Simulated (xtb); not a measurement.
xtb was given this input:
```
$ xtb mol.xyz --gfn 2 --opt --json

# file mol.xyz
6

Cl     2.11621073     0.70666879     0.03734101
C      0.93889381    -0.55333592    -0.03148219
C     -0.37967949    -0.26288796     0.03865835
Cl    -0.98110541     1.32458852     0.08189569
Cl    -1.52138952    -1.61615158    -0.03345564
H      1.30382868    -1.60099754     0.03549336
```

### Question
What does this run give for the dipole moment, HOMO-LUMO gap, total energy at the end of the optimisation?

### Answer

- dipole moment: 0.83 D
- HOMO-LUMO gap: 3.96 eV
- total energy at the end of the optimisation: -18.4121 Eh
